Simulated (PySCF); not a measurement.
Species: B10H10N2, charge 0, multiplicity 1, gas phase. Level: PBE-D3(BJ)/def2-SVP // B3LYP-D3(BJ)/def2-SVP (PySCF).  1 Ha = 27.2114 eV.

Relaxed geometry of the parent:
```xyz
22

N     -0.0013     1.1756     1.3603
B      0.0006     0.8710    -1.3289
N     -0.0005    -1.1757     1.3602
B      0.0012    -0.8709    -1.3289
B      0.9187     1.4472     0.1631
B      0.9196    -1.4467     0.1630
B     -0.9199     1.4465     0.1619
B     -0.9190    -1.4471     0.1618
B      1.1086     0.0003     1.2725
B      1.4148     0.0005    -0.7178
B     -1.1100    -0.0004     1.2715
B     -1.4139    -0.0004    -0.7199
H      0.0012     1.5511    -2.3147
H      0.0021    -1.5510    -2.3149
H      1.7144     2.3299     0.2965
H      1.7159    -2.3289     0.2964
H     -1.7165     2.3285     0.2944
H     -1.7151    -2.3296     0.2942
H      2.0076     0.0005     2.0540
H      2.4918     0.0009    -1.2365
H     -2.0102    -0.0007     2.0516
H     -2.4901    -0.0008    -1.2401
```

```json
[
 {"state (all at the geometry of the parent)": "parent, N electrons", "total energy (Ha)": "-363.37138"},
 {"state (all at the geometry of the parent)": "N − 1 electrons", "total energy (Ha)": "-363.02705"},
 {"state (all at the geometry of the parent)": "N + 1 electrons", "total energy (Ha)": "-363.47380"}
]
```

The Kohn–Sham HOMO–LUMO gap of the parent is 1.63 eV, and the atom farthest from the centroid lies 2.9 Å from it.

Work out the vertical ionisation energy, the vertical electron affinity and the fundamental gap. Read what the fundamental gap exceeds the Kohn–Sham gap by as a charging energy e²/C, and give C and the radius of a conducting sphere of that capacitance.

IE = E(N − 1) − E(N) = 0.34433 Ha = 9.37 eV. EA = E(N) − E(N + 1) = 0.10242 Ha = 2.79 eV. Both are measured against an electron at rest far away. Fundamental gap IE − EA = 6.58 eV. The basis has no diffuse functions, which puts the anion too high, so the affinity is too small and the gap too large. Charging energy U = 6.58 − 1.63 = 4.95 eV. C = e²/U = 0.1602 aF·eV / 4.95 eV = 0.032 aF. A sphere has C = 4πε₀R, so R = 14.40 eV·Å / U = 2.9 Å, against 2.9 Å to the farthest nucleus. The reading is a model: it holds as far as a semilocal functional adds the electron as a classical charge, and a dielectric around the species lowers U.
